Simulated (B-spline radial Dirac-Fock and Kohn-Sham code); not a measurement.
# What relativity does to the binding energies of Th¹⁰⁺

System: the Th¹⁰⁺ ion, [Xe] 4f14 5d10 6s2.

Both columns are ΔSCF binding energies of the configuration average from a B-spline atomic structure program: non-relativistic Hartree-Fock with a point nucleus, and Dirac-Fock with a finite nucleus and the Coulomb interaction alone, averaged over the two j levels with weights 2j+1.

| shell | Hartree-Fock (eV) | Dirac-Fock (eV) | shift (eV) | shift (%) |
| --- | --- | --- | --- | --- |
| 1s | 96682.3 | 110470.4 | +13788.10 | +14.26 |
| 2s | 16929.5 | 20715.9 | +3786.34 | +22.37 |
| 2p | 16344.2 | 17642.9 | +1298.73 | +7.95 |
| 3s | 4386.1 | 5355.1 | +968.96 | +22.09 |
| 3p | 4102.0 | 4472.0 | +370.05 | +9.02 |
| 3d | 3577.1 | 3547.7 | -29.39 | -0.82 |
| 4s | 1224.4 | 1483.7 | +259.23 | +21.17 |
| 4p | 1093.4 | 1186.9 | +93.52 | +8.55 |
| 4d | 851.4 | 839.6 | -11.85 | -1.39 |
| 4f | 515.7 | 481.7 | -34.06 | -6.60 |
| 5s | 378.2 | 438.7 | +60.50 | +16.00 |
| 5p | 325.4 | 343.7 | +18.30 | +5.62 |
| 5d | 232.6 | 227.2 | -5.37 | -2.31 |
| 6s | 149.0 | 165.0 | +15.99 | +10.73 |

Relativity binds 1s, 2s, 2p, 3s, 3p, 4s, 4p, 5s, 5p, 6s more strongly, among those listed most of all 2s in relative terms, and 3d, 4d, 4f, 5d more weakly, because the contracted s and p shells screen the nucleus better.

Values without a named source are computed, but for edge energies of neutral atoms, which are taken from tables.
